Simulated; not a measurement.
Consider the ligand exchange at the Si–O bond: `BO[SiH3]` + `OC[TeH]` → `[SiH3]OC[TeH]` + `BO`.

Isolated molecules relaxed with PBE0-D4/def2-TZVP; ΔE leaves out vibrations. CCSD(T)/CBS is the MP2 limit (def2-TZVPP, def2-QZVPP) plus CCSD(T) − MP2 in def2-TZVPP, frozen cores. This one scheme is used for every species. DFT in def2-TZVPP. B3LYP here is the variant with VWN-RPA as its local correlation; programs differ in this. Elements past krypton have def2 core potentials. For Te outer-core shells are correlated without core-valence functions, which leaves a few kJ/mol of doubt a bond. One conformer a species, not always the lowest.

| level | ΔE (kJ/mol) | difference from CCSD(T)/CBS |
| --- | --- | --- |
| PBE-D4 | -6.8 | -2.2 |
| r2SCAN-D4 | -4.1 | 0.5 |
| PBE0-D4 | -5.1 | -0.5 |
| B3LYP-D4 | -5.6 | -1.0 |
| ωB97X-V | -4.2 | 0.4 |
| ωB97M-V | -4.8 | -0.2 |
| B2PLYP | -2.0 | 2.6 |
| PBE | -2.8 | 1.8 |
| r2SCAN | -3.0 | 1.6 |
| PBE0 | -1.4 | 3.2 |
| B3LYP | 0.9 | 5.5 |
| HF/def2-TZVPP | 6.4 | 11.0 |
| MP2/def2-TZVPP | -6.6 | -2.0 |
| SCS-MP2/def2-TZVPP | -4.3 | 0.3 |
| CCSD/def2-TZVPP | -3.3 | 1.3 |
| CCSD(T)/def2-TZVPP | -5.1 | -0.5 |
| HF/def2-QZVPP | 6.9 | 11.5 |
| MP2/def2-QZVPP | -6.1 | -1.5 |
| SCS-MP2/def2-QZVPP | -3.7 | 0.9 |
| HF/CBS(def2) | 6.9 | 11.5 |
| MP2/CBS(def2) | -6.1 | -1.5 |
| CCSD/CBS(def2) | -2.7 | 1.9 |
| CCSD(T)/CBS | -4.6 | 0 |

Largest T1 diagnostic among the species: 0.014.

In def2-TZVPP, CCSD(T) changes the Hartree–Fock value by −11.5 kJ/mol (the triples alone add −1.9 kJ/mol) and MP2 changes it by −13.0 kJ/mol. The D4 term adds −6.5 kJ/mol with B3LYP and −3.7 kJ/mol with PBE0; it sums over pairs of atoms, weighted by their polarisabilities, and B3LYP, whose exchange is more repulsive, gets the larger term.

CCSD(T)/CBS has its own doubt, a few kJ/mol and more with outer-core shells, so smaller differences from it don't rank the levels.

Wall-clock times of runs on species here (5 to 10 atoms): PBE-D4/def2-TZVPP single point (4 runs), 0.75 to 2.5 s each on 2 to 4 threads; B97M-V/def2-TZVPP single point (3 runs), 2.5 to 8.5 s each on 2 to 4 threads; MP2/def2-QZVPP single point (3 runs), 4.2 to 21 s each on 2 to 4 threads; CCSD(T)/def2-QZVPP single point, 37 s on 2 threads. They ran on Arm Neoverse V1 or Arm Neoverse V2 (where recorded). Some hosts were shared with other jobs. The program was a development build.
